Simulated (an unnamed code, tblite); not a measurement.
Cost and result up the ladder for GeI2H2 (GeH2I2) (5 atoms). Total charge 0; singlet. Geometry: PBE0-D4/def2-SVP.

```xyz
5

Ge    0.071   -0.209    0.083
I     1.439    1.895    0.154
I    -2.157    0.224   -0.989
H    -0.173   -0.671    1.525
H     0.820   -1.239   -0.772
```

The unnamed code on 4 threads of Intel Xeon on a shared host; xTB runs through tblite. Times are rough, summed over both states, and most runs start from the orbitals of an earlier one. PBE0-D4/def2-TZVP serves as the yardstick here, not as an exact answer. The other state is a triplet.

In the def2 sets I takes a core potential; there is no spin–orbit coupling. The xTB rows come from tblite. HOMO above LUMO, or a gap near zero within one spin, warns that the state may not be the lowest or that an electron is smeared out.

xTB has no spin-polarisation term.

| level | functions | vertical triplet (eV) | difference from PBE0-D4/def2-TZVP (eV) | remarks |
| --- | --- | --- | --- | --- |
| r2SCAN-D4/def2-TZVP | 160 | 4.02 | -0.15 | – |
| PBE0-D4/def2-TZVP | 160 | 4.17 | 0.00 | – |
| PBE-D4/def2-TZVP | 160 | 3.85 | -0.33 | gap within one spin near zero (triplet) |
| GFN1-xTB | 31 | 5.50 | 1.33 | – |
| GFN2-xTB | 29 | 5.13 | 0.95 | – |

Question: Estimate how long each takes.

Answer: PBE-D4/def2-TZVP 11 s; PBE0-D4/def2-TZVP 16 s; r2SCAN-D4/def2-TZVP 20 s. On shared hardware such times vary by a factor of up to 3.
